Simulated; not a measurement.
`C[S][Zn][Cl]` + H–F → `[F][Zn][Cl]` + CH₃SH at 298.15 K and 1 bar (ligand exchange at a Zn–S bond).

Program: an electronic-structure code. Geometries: PBE0-D4/def2-TZVP. ΔE: electronic, gas phase. CCSD(T)/CBS is the MP2 limit (def2-TZVPP, def2-QZVPP) plus CCSD(T) − MP2 in def2-TZVPP, frozen cores. This one scheme is used for every species. Scalar relativity is left out up to krypton. Each species was taken in one conformer, which may not be the lowest.

```json
{"species": "`C[S][Zn][Cl]`", "CCSD(T)/CBS energy (Eh)": "-2675.87800", "H − E (kJ/mol)": "125.1", "S (J/(mol·K))": "349.6"}
{"species": "H–F", "CCSD(T)/CBS energy (Eh)": "-100.39570", "H − E (kJ/mol)": "33.5", "S (J/(mol·K))": "173.6"}
{"species": "`[F][Zn][Cl]`", "CCSD(T)/CBS energy (Eh)": "-2338.03728", "H − E (kJ/mol)": "21.5", "S (J/(mol·K))": "270.7"}
{"species": "CH₃SH", "CCSD(T)/CBS energy (Eh)": "-438.22835", "H − E (kJ/mol)": "133.0", "S (J/(mol·K))": "253.2"}
```

H − E and S are ideal-gas, rigid-rotor, harmonic terms from PBE0-D4/def2-TZVP, for one conformer and one mirror image of each species. 1 Eh = 2625.50 kJ/mol, R = 8.31446 J/(mol·K).

Problem. By hand: ΔE, ΔH, ΔS and ΔG.

Solution. ΔE = (-2338.03728) + (-438.22835) − (-2675.87800) − (-100.39570) = 0.00807 Eh = 21.2 kJ/mol. Δ(H − E) = 21.5 + 133.0 − 125.1 − 33.5 = -4.1, so ΔH = 17.1 kJ/mol. ΔS = 270.7 + 253.2 − 349.6 − 173.6 = 0.7 J/(mol·K). ΔG = 17.1 − 298.15 × (0.7)/1000 = 16.9 kJ/mol.

Problem. By hand: the equilibrium constant, and the temperature at which ΔG would vanish if ΔH and ΔS stayed fixed.

Solution. log₁₀ K = −ΔG/(RT ln 10) = -3.0. ΔG = 0 at ΔH/ΔS = 24429 K, far beyond where these terms or the molecules hold.

The number of gas molecules stays the same, so ΔS is small and ΔH decides. A doubt of 5 kJ/mol in ΔE shifts log₁₀ K by 0.9 here. Other conformers and mirror images would add mixing entropy, several J/(mol·K) or more a flexible species. These are equilibria of isolated gas molecules and say nothing of rates. Largest T1 diagnostic: 0.016 (customary marks: 0.02 for closed shells, 0.045 for open ones).

Wall times of runs on species here (2 to 7 atoms): PBE0-D4/def2-TZVPP single point (4 runs), 0.15 to 2 s each; CCSD(T)/def2-TZVPP single point (2 runs), 0.25 to 1.4 s each; PBE0-D4/def2-TZVP relaxation (4 runs), 0.76 to 20 s each; CCSD(T)/def2-QZVPP single point (2 runs), 0.75 to 14 s each; PBE0-D4/def2-TZVP vibrational analysis (4 runs), 1.2 to 54 s each. They ran on 2 to 4 threads of Arm Neoverse V1 or Intel Xeon 6975P-C (where recorded). Some hosts were shared, so the times are rough. The program was a development build.
